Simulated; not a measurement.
All-electron atom: the rhenium ion Re2+ in [Xe] 4f14 5d5 (the NIST ground configuration). Method: Dirac Kohn-Sham, BLYP, spin-unpolarised, spherical densities, point nucleus; open shells are shared between the two j in proportion to 2j + 1; computed with a radial shooting solver on a logarithmic mesh with Libxc functionals.

Normalised radial functions P(r) = r R(r) (large component), r in bohr:

```
   r/bohr * 5p1/2, o 5d3/2 (the largest magnitude, 1.08, reaches the edge; | marks zero, & curves that meet)
 0.001598                             &
 0.002132                             &
 0.002843                             o*
 0.003823                             o*
 0.005099                             o*
 0.006801                             o *
 0.009071                             o *
  0.01219                             o  *
  0.01627                             o   *
  0.02169                             |o    *
  0.02893                             |o     *
   0.0389                             | o    *
  0.05189                             |  o *
   0.0692                             |*  o
   0.0923                        *    |     o
   0.1241                    *        |     o
   0.1655                     *       |   o
   0.2208                           o |*
   0.2944                      o      |           *
   0.3958                    o        |            *
    0.528                         o   *
   0.7042            *                |    o
   0.9392  *                          |              o
    1.263     *                       |                   o
    1.684               *             |                  o
    2.246                        *    |             o
    2.996                            *|       o
    4.028                             *  o
    5.372                             *o
```

5p1/2: eigenvalue -71.488 eV, 3 radial nodes at r = 0.0721, 0.214, 0.532 bohr, <r> = 1.14 bohr, 90 % of the charge inside 1.66 bohr. 5d3/2: eigenvalue -21.940 eV, 2 radial nodes at r = 0.205, 0.609 bohr, <r> = 1.76 bohr, 90 % of the charge inside 2.72 bohr.

The calculation behind this took 0.12 s on one thread (processor not recorded).
